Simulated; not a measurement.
All-electron atom: the xenon ion Xe2+ in [Kr] 4d10 5s2 5p4 (the NIST ground configuration).

All-electron calculation, scalar-relativistic Kohn-Sham, TASK exchange with Perdew-Wang LDA correlation, spin-polarised, spherical densities, finite nucleus; open shells are filled with parallel spins first (spin-orbit coupling, left out, can overturn this in heavy ions); meta-GGA in the generalised Kohn-Sham scheme; Fermi nuclear charge, rms radius 4.7859 fm. Program: a radial shooting solver on a logarithmic mesh with Libxc functionals.

Energy parts (Ry):
total: -14890.70510
kinetic: 15656.51337
electron-nucleus: -35960.37238
Hartree: 5782.93189
exchange-correlation: -369.77798

Orbitals (lengths in bohr, moments of r in powers of bohr; <r^-3> diverges for s and p1/2; r(max) is where P^2 peaks):
orbital  occ.  eigenvalue (Ry)  <r^-3>   r(max)
1s up       1        -2532.450       -  0.01716
1s down     1        -2532.440       -  0.01716
2s up       1        -397.2063       -  0.09700
2s down     1        -397.2025       -  0.09700
2p up       3        -356.4884    6165  0.07782
2p down     3        -356.4802    6164  0.07782
3s up       1        -83.09977       -   0.2790
3s down     1        -83.09299       -   0.2790
3p up       3        -69.88887    1198   0.2729
3p down     3        -69.88054    1198   0.2729
3d up       5        -50.24498   164.2   0.2260
3d down     5        -50.23661   164.2   0.2260
4s up       1        -16.54824       -   0.6623
4s down     1        -16.53160       -   0.6626
4p up       3        -12.32077   238.9   0.6943
4p down     3        -12.30418   238.8   0.6946
4d up       5         -6.10560   25.42   0.7482
4d down     5         -6.07631   25.59   0.7482
5s up       1         -3.07378       -    1.612
5s down     1         -2.92302       -    1.607
5p up       3         -2.07396   31.56    1.835
5p down     1         -1.90047   32.01    1.827

The highest occupied level is 5p down at -25.857 eV. The spin density at the nucleus is -2.495 e/bohr^3 (1s -1.387, 2s 0.145, 3s 0.052, 4s 0.775, 5s -2.079). For comparison, the ionisation energy in NIST's Atomic Spectra Database is 31.05 eV (semi-empirical). In exact Kohn-Sham theory the highest level is minus the ionisation energy, but local and semilocal functionals leave it too shallow, through self-interaction and a potential that decays too fast; potentials with the right tail come closer. The density falls to 0.001 e/bohr^3 at r = 3.83 bohr. The electron density at the nucleus is 2.812e+05 e/bohr^3 (large components only). Spin moment in Bohr magnetons: 2.

Run on one thread of a shared host, so times are rough (Arm Neoverse N1): 0.35 s of CPU time, 0.35 s wall, 16 iterations on 2299 mesh points.

Empty levels of this run are not shown, since the potential may be unsettled where no density lies.
